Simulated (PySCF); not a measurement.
Spinor energies of No⁷⁶⁺ (nobelium, charge +76)

Start: [Ar] 3d8; 3d3/2 filled at m_j = -3/2, -1/2, +1/2, +3/2; 3d5/2 filled at m_j = -1/2, +1/2, +3/2, +5/2. Calculated with PySCF 2.14 in an uncontracted even-tempered set (15 s from 30 bohr⁻², ratio 2.8; 13 p from 39 bohr⁻², ratio 2.8; 8 d from 39 bohr⁻², ratio 2.8; 3 f from 130 bohr⁻², ratio 3): generalised Hartree-Fock with the X2C-1e Hamiltonian and a Gaussian nucleus; one run each with spin-orbit coupling (SO) switched off, then screened by Boettger's factors.

```
spinor shell  electrons  ε, spin-free (eV)  ε, screened SO (eV)  weight of nominal j (screened SO)  rms radius, screened SO (bohr)
       1s1/2          2          -156091.9            -155937.2                              1.000                          0.0129
       2s1/2          2           -35137.0             -35086.5                              1.000                          0.0524
       2p1/2          2           -29235.8             -34165.5                              1.000                          0.0434
       2p3/2          4           -29235.8             -27633.6                              1.000                          0.0541
       3s1/2          2           -13016.8             -13002.0                              1.000                           0.132
       3p1/2          2           -11357.5             -12612.2                              1.000                           0.124
       3d3/2          4           -10210.9             -10398.9                              0.999                           0.123
       3d5/2          4           -10210.9             -10077.7                              1.000                           0.127
```

(1) Where does 3p3/2 lie, and what is the 3p spin-orbit splitting (screened SO)?

| quantity | spin-free | screened SO |
| --- | --- | --- |
| E (hartree) | -30412.54505 | -30591.33950 |
| M_J | 4 | 4 |
| ⟨J²⟩ | 20.000 | 20.000 |
| ⟨L²⟩ | 12.000 | 13.671 |
| ⟨S²⟩ | 2.000 | 1.932 |

Each row is a mean over spinors that exchange with the open shell spreads, by up to 54.772 eV (3p3/2).

Breit and QED terms are absent; they matter most for the inner s and p1/2 levels.

Densities and radii are taken from the X2C orbitals without a picture-change correction, which distorts them close to the nucleus.

Without spin-orbit coupling the j labels of p, d and f shells carry no meaning; the spin-free column gives the mean over the occupied spinors of each nl shell.

## Answers

(1) At -10933.4 eV, 1678.8 eV above 3p1/2.

Of two timed runs behind this, the shorter took 8.3 s of wall time and the longer 16 s, on one thread of Arm Neoverse N1. The hosts were shared with other jobs. Work shared with other runs, such as the integrals, isn't counted.
